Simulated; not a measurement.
Calculated with an electronic-structure code (gas phase, PBE0-D4/def2-TZVP geometries, no zero-point term in ΔE). CCSD(T)/CBS adds triple-zeta CCSD(T) − MP2 to the extrapolated MP2 energy (def2 sets, frozen cores). def2 core potentials past Kr. For Te outer-core shells are correlated without core-valence functions, which leaves a few kJ/mol of doubt a bond. Each species was taken in one conformer, which may not be the lowest.

`[SiH3]CBS` + `CC[TeH]` → `CC[Te][SiH3]` + `CBS`  (ligand exchange at the Si–C bond)

```csv
species,CCSD(T)/CBS(def2) energy (Eh)
`[SiH3]CBS`,-753.94430
`CC[TeH]`,-347.43450
`CC[Te][SiH3]`,-637.73763
`CBS`,-463.66090
```

Task: Work out ΔE.

Result: ΔE = (-637.73763) + (-463.66090) − (-753.94430) − (-347.43450) = -0.01973 Eh = -0.54 eV.

Largest T1 diagnostic among the species: 0.013.

At CCSD(T), def2-SVP lies +0.06 eV from the extrapolated value and def2-TZVPP +0.06 eV. Leaving LDA and LC-ωPBE aside and taking each functional with its dispersion term where it has one, the values, not all of them listed here, spread over 0.09 eV, from HSE06-D4 to B97M-V. LDA lies +0.07 eV from PBE without D4.

Wall-clock times of runs on species here (8 to 12 atoms): HSE06-D4/def2-TZVPP single point (3 runs), 2.4 to 6.5 s each; CCSD(T)/def2-TZVPP single point (4 runs), 24 s to 7.6 min each. They ran on 2 to 4 threads of Arm Neoverse V1 (where recorded). Some hosts were shared, and the program was a development build.
